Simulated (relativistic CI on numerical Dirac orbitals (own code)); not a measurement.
## Level scheme of Hs CVII

Computed by Dirac-Coulomb-Breit CI, orbitals from a KLI potential per configuration, QED by a radiative potential, unscaled Slater integrals (own radial code, finite nucleus).

Configurations in the expansion: 1s², 1s2s, 1s2p, 1s3s, 1s3p, 1s3d, 1s4s, 1s4p, 1s4d, 1s4f, 1s5s, 1s5p, 1s5d, 1s5f, 1s5g, 1s6s, 1s6p, 1s6d, 2s². Levels of other configurations are missing.

| No. | Configuration | Term | J | E (10³ cm⁻¹) | % | Lifetime (s) |
| --- | --- | --- | --- | --- | --- | --- |
| 1 | 1s² | ¹S | 0 | 0 | 100 |  |
| 2 | 1s2s | ³S | 1 | 1138665 | 100 | 1.26e-15 |
| 3 | 1s2p | ³P° | 1 | 1139353 | 67 | 1.71e-17 |
| 4 | 1s2p | ³P° | 0 | 1141282 | 100 |  |
| 5 | 1s2s | ¹S | 0 | 1142064 | 100 |  |
| 6 | 1s2p | ³P° | 2 | 1219743 | 100 | 7.05e-16 |
| 7 | 1s2p | ¹P° | 1 | 1220345 | 67 | 1.12e-17 |
| 8 | 1s3s | ³S | 1 | 1375484 | 100 | 3.58e-16 |
| 9 | 1s3p | ³P° | 1 | 1375595 | 67 | 5.99e-17 |
| 10 | 1s3p | ³P° | 0 | 1376070 | 100 | 1.95e-16 |
| 11 | 1s3s | ¹S | 0 | 1376370 | 100 | 4.14e-16 |
| 12 | 1s3p | ³P° | 2 | 1399576 | 100 | 4.99e-16 |
| 13 | 1s3d | ³D | 2 | 1399607 | 60 | 8.99e-17 |
| 14 | 1s3d | ³D | 1 | 1399714 | 100 | 9.48e-17 |
| 15 | 1s3p | ¹P° | 1 | 1399774 | 67 | 3.51e-17 |
| 16 | 1s3d | ³D | 3 | 1404919 | 100 | 1.19e-16 |
| 17 | 1s3d | ¹D | 2 | 1404980 | 60 | 1.11e-16 |
| 18 | 1s4s | ³S | 1 | 1454404 | 100 | 5.92e-16 |
| 19 | 1s4p | ³P° | 1 | 1454439 | 67 | 1.43e-16 |
| 20 | 1s4p | ³P° | 0 | 1454622 | 100 | 3.50e-16 |
| 21 | 1s4s | ¹S | 0 | 1454753 | 100 | 6.55e-16 |
| 22 | 1s4p | ³P° | 2 | 1464352 | 100 | 7.99e-16 |
| 23 | 1s4d | ³D | 2 | 1464368 | 60 | 2.01e-16 |
| 24 | 1s4d | ³D | 1 | 1464414 | 100 | 2.14e-16 |
| 25 | 1s4p | ¹P° | 1 | 1464438 | 67 | 8.09e-17 |
| 26 | 1s4f | ³F° | 3 | 1466636 | 57 | 4.91e-16 |
| 27 | 1s4d | ³D | 3 | 1466638 | 100 | 2.72e-16 |
| 28 | 1s4f | ³F° | 2 | 1466654 | 100 | 4.92e-16 |
| 29 | 1s4d | ¹D | 2 | 1466665 | 60 | 2.51e-16 |
| 30 | 1s4f | ³F° | 4 | 1467689 | 100 | 5.31e-16 |
| 31 | 1s4f | ¹F° | 3 | 1467701 | 57 | 5.31e-16 |
| 32 | 1s5s | ³S | 1 | 1489389 | 100 | 1.01e-15 |
| 33 | 1s5p | ³P° | 1 | 1489405 | 67 | 2.82e-16 |
| 34 | 1s5p | ³P° | 0 | 1489493 | 100 | 6.15e-16 |
| 35 | 1s5s | ¹S | 0 | 1489560 | 100 | 1.09e-15 |
| 36 | 1s5p | ³P° | 2 | 1494382 | 100 | 1.31e-15 |
| 37 | 1s5d | ³D | 2 | 1494391 | 60 | 3.81e-16 |
| 38 | 1s5d | ³D | 1 | 1494414 | 100 | 4.07e-16 |
| 39 | 1s5p | ¹P° | 1 | 1494426 | 67 | 1.56e-16 |
| 40 | 1s5f | ³F° | 3 | 1495554 | 57 | 9.28e-16 |
| 41 | 1s5d | ³D | 3 | 1495555 | 100 | 5.20e-16 |
| 42 | 1s5f | ³F° | 2 | 1495563 | 100 | 9.29e-16 |
| 43 | 1s5d | ¹D | 2 | 1495569 | 60 | 4.75e-16 |
| 44 | 1s5g | ³G | 4 | 1496096 | 55 | 1.68e-15 |
| 45 | 1s5f | ³F° | 4 | 1496097 | 100 | 1.01e-15 |

Energies count from the lowest computed level; ° marks odd parity; lifetimes are radiative, by E1, M1, E2, M2 decay to levels of this space only; some are left blank where a channel outside the calculation adds to the decay or the decay crosses a small, uncertain gap.

The mean weight of the leading LS term, summed over parents, in these 45 levels is 85 %, and that of the leading jj configuration (from the same eigenvectors) 100 %, so jj coupling describes them better and the LS labels are nominal.

At this charge energies of transitions that change n are usually good to better than 1 %, and those within a shell (Δn = 0) to a few per cent.

LS names give the leading component of a level, which can be under half, so a name can repeat, a term be missing and a line seem to break the LS rules.

Cost: a run of the calculation behind this took 4 s of wall time on one thread (processor not recorded).
